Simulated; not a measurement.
Basis-set extrapolation for C2H9AlO (`[CH3][AlH-]([CH3])[OH2+]`) (PBE0-D4/def2-TZVP geometry, frozen core). Multiplicity 1, RHF reference.

|  | cc-pV(T+d)Z | cc-pV(Q+d)Z |
| --- | --- | --- |
| HF | -397.852856 | -397.867273 |
| MP2 correlation | -0.715957 | -0.764555 |
| CCSD(T) correlation | -0.788212 | -0.831655 |

Energies in hartree. Use E(X) = E(∞) + A·exp(−5.46·√X) for Hartree–Fock and E(X) = E(∞) + B·X^(−3.05) for correlation, with X = 3 and 4.

**Question.** What is the CCSD(T) energy at the basis-set limit?

**Answer.** HF limit: -397.867273 + (-0.014417) × 0.30130 = -397.87162. Correlation limit: -0.831655 + (-0.043443) × 0.71189 = -0.86258. Total: -398.73420 hartree, 2.53 eV below CCSD(T)/cc-pV(T+d)Z.

Wall time of a run on this molecule: PBE0-D4/def2-TZVP vibrational analysis, 2.2 min. It ran on one NVIDIA H100 GPU, with 2 threads of AMD EPYC 7R13. Shared host and GPU; development build.
